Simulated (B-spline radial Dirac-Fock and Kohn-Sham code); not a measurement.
Auger decay of the 3p1/2 hole in Bk³⁺

System: Bk³⁺ in the configuration [Rn] 5f8, inside a Watson sphere of charge -3 and radius 2.7 Å (a model of the Madelung potential; inside it an electron's potential energy is raised by 16.0 eV).

The run's input, task.json:

```json
{"items": [{
  "Z": 97,
  "q": 3,
  "cfg": [[1, 0, 2], [2, 0, 2], [2, 1, 6], [3, 0, 2], [3, 1, 6], [3, 2, 10], [4, 0, 2], [4, 1, 6], [4, 2, 10], [4, 3, 14], [5, 0, 2], [5, 1, 6], [5, 2, 10], [5, 3, 8], [6, 0, 2], [6, 1, 6]],
  "A": 247,
  "rrms": 5.8153,
  "watson": [-3, 2.7],
  "do": ["binding", "quiet", "decay"],
  "holes": ["K", "L1", "L2", "L3", "M1", "M2", "M3", "M4", "M5", "N1", "N2", "N3", "N4", "N5", "N6", "N7"]
}]}
```

Launch: `python xray_run.py task.json out`

These are calculated numbers from a radial finite-basis atomic code; the model is one-electron (LDA, Dirac) transition rates at Dirac-Fock energies. Kinetic energies are configuration averages from the vacuum level; the two-hole energies are estimated from single-hole states.

```
transition  kinetic energy (eV)  width (meV)  share (%)
   M2-M4N2                150.0          850        5.5
   M2-M3N5                192.1          314        2.0
   M2-M5N2                375.1          953        6.2
   M2-M4N3                468.9          488        3.2
   M2-M3N6                579.9          473        3.1
   M2-M3N7                596.4          371        2.4
   M2-M4N4                764.2          275        1.8
   M2-M4N5                820.2          494        3.2
   M2-M4N6               1211.8         2690       17.4
   M2-M4N7               1225.1         4260       27.6
   M2-M4O1               1339.4          210        1.4
   M2-M4O2               1417.4          175        1.1
   M2-M4O7               1754.4          216        1.4
   M2-N2N5               3615.4          251        1.6
   M2-N2N7               4018.9          169        1.1
   M2-N6N7               5075.3          177        1.2
```

Coster-Kronig rates are the weakest part of this model and often come out 1.5 to 2.5 times too large. The listed channels hold 80 % of the non-radiative rate. Summed by principal shells, of 15.4 eV in all: MMN 76.9 %, MMO 10.0 %, MNN 9.0 %, MNO 2.7 %, MMP 1.0 %, MNP 0.3 %.
